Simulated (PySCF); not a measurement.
H$_{3}$Si, doublet, geometry from GFN2-xTB; MP2/pcseg-1 in PySCF.

Starting point, a job that works:

Here is a job for PySCF.
```python
from pyscf import gto, scf, mp

mol = gto.Mole()
mol.atom = '''
    Si    0.002057    0.000655    0.056047
    H    -0.612160    1.275979   -0.254387
    H     1.398465   -0.120902   -0.311854
    H    -0.815104   -1.164248   -0.218419
'''
mol.basis = 'pcseg-1'
mol.charge = 0
mol.spin = 1
mol.verbose = 4
mol.build()

mf = scf.UHF(mol)
mf.kernel()

pt = mp.MP2(mf)
pt.kernel()
print('E(MP2) = %.10f' % pt.e_tot)
```

It converges to -290.69372 Eh.

Edit:
```diff
-mf = scf.UHF(mol)
+mf = scf.RHF(mol)
 mf.kernel()
```

Question: What happens when this is run?

Answer: A restricted method was typed for an open shell. The run ends without an error, but with the result of another method (restricted open-shell): -290.69234 Eh against -290.69372 Eh for the correct input (0.86 kcal/mol). Signs: <S^2> 0.75 in place of 0.76; MP2 correlation energy -0.0942 Eh in place of -0.0939 Eh.

Edit:
```diff
 mol.atom = '''
-    Si    0.002057    0.000655    0.056047
-    H    -0.612160    1.275979   -0.254387
-    H     1.398465   -0.120902   -0.311854
-    H    -0.815104   -1.164248   -0.218419
+Si    0.00205701    0.00065505    0.05604716
+H    -0.61215959    1.27597935   -0.25438740
+Hh     1.39846537   -0.12090169   -0.31185415
+H    -0.81510396   -1.16424843   -0.21841873
 '''
```

Question: What happens when this is run?

Answer: The element symbol of atom 3 was typed as Hh. The program stops before any SCF cycle: `RuntimeError: Unsupported atom symbol HH`.

Edit:
```diff
 mol.charge = 0
-mol.spin = 1
+mol.spin = 3
 mol.build()
```

Question: What does the program do after this edit?

Answer: The spin was typed as 3, another state of the same parity. The run ends without an error, but with the wrong result: -290.33300 Eh against -290.69372 Eh for the correct input (226.4 kcal/mol). Signs: electrons (alpha, beta) 10, 7 in place of 9, 8; <S^2> 3.82 in place of 0.76; MP2 correlation energy -0.0837 Eh in place of -0.0939 Eh.

Edit:
```diff
-pt = mp.MP2(mf)
+pt = mp.MP2(mf, frozen=9)
 pt.kernel()
```

Question: What happens when this is run?

Answer: frozen counts orbitals, not electrons, and 9 is more than the 8 occupied beta orbitals. The run stops with an error: `ValueError: negative dimensions are not allowed`.
